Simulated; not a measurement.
`[SeH][InH2]` + `CC#N` → `N#CC[SeH]` + `[InH3]`  (formal exchange of groups at the Se–In bond)

Gas-phase electronic energies from the program, PBE0-D4/def2-TZVP geometries. CCSD(T)/CBS adds triple-zeta CCSD(T) − MP2 to the extrapolated MP2 energy (def2 sets, frozen cores). This one scheme is used for every species. Functionals use def2-TZVPP. B3LYP here is the variant with VWN-RPA as its local correlation; programs differ in this. HSE06 is defined as in plane-wave codes. Elements past krypton have def2 core potentials. For In, Se outer-core shells are correlated without core-valence functions, which leaves a few kJ/mol of doubt a bond. Scalar relativity is left out up to krypton. One conformer a species, not always the lowest.

```tsv
level	ΔE (eV)	difference from CCSD(T)/CBS
LDA (SPW92)	1.95	-0.08
PBE-D4	1.94	-0.09
revPBE-D4	1.86	-0.17
BLYP-D4	1.90	-0.13
r2SCAN-D4	2.02	-0.01
B97M-V	1.90	-0.13
PBE0-D4	1.99	-0.04
B3LYP-D4	1.95	-0.08
r2SCANh-D4	2.03	0.00
r2SCAN0-D4	2.05	0.02
HSE06-D4	1.99	-0.04
CAM-B3LYP-D4	1.94	-0.09
ωB97X-V	1.93	-0.10
ωB97M-V	1.94	-0.09
B2PLYP	2.00	-0.03
PBE-QIDH	2.02	-0.01
revPBE	1.96	-0.07
BLYP	1.97	-0.06
r2SCAN	2.03	0.00
r2SCANh	2.04	0.01
r2SCAN0	2.06	0.03
HSE06	2.01	-0.02
BHLYP	2.04	0.01
CAM-B3LYP	1.96	-0.07
LC-ωPBE	1.95	-0.08
RPA@PBE/def2-TZVPP	1.82	-0.21
HF/def2-SVP	2.10	0.07
CCSD/def2-SVP	2.02	-0.01
CCSD(T)/def2-SVP	2.00	-0.03
HF/def2-TZVPP	2.07	0.04
MP2/def2-TZVPP	1.98	-0.05
SCS-MP2/def2-TZVPP	1.93	-0.10
CCSD/def2-TZVPP	1.94	-0.09
CCSD(T)/def2-TZVPP	1.93	-0.10
HF/def2-QZVPP	2.07	0.04
MP2/def2-QZVPP	2.03	0.00
SCS-MP2/def2-QZVPP	1.98	-0.05
HF/CBS(def2)	2.07	0.04
MP2/CBS(def2)	2.08	0.05
CCSD/CBS(def2)	2.04	0.01
CCSD(T)/CBS	2.03	0
```

Largest T1 diagnostic among the species: 0.014.

From PBE to PBE0 (25 % exact exchange), in def2-TZVPP and without D4, ΔE moves by +0.04 eV. In def2-TZVPP, CCSD(T) changes the Hartree–Fock value by −0.15 eV (the triples alone add −0.01 eV) and MP2 changes it by −0.10 eV.

CCSD(T)/CBS has its own doubt, a few kJ/mol and more with outer-core shells, so smaller differences from it don't rank the levels.

Wall times of runs on species here (4 to 7 atoms): revPBE-D4/def2-TZVPP single point (4 runs), 0.4 to 2 s each; CAM-B3LYP-D4/def2-TZVPP single point (4 runs), 0.6 to 4.3 s each; B3LYP-D4/def2-TZVPP single point (4 runs), 0.7 to 4.5 s each; B97M-V/def2-TZVPP single point (4 runs), 1.3 to 11 s each; PBE0-D4/def2-TZVP relaxation (4 runs), 2.1 to 20 s each; PBE0-D4/def2-TZVP vibrational analysis (4 runs), 12 to 98 s each. They ran on 2 to 4 threads of Arm Neoverse V2 or Intel Xeon Platinum 8488C (where recorded). Some hosts were shared, so the times are rough. The program was a development build.
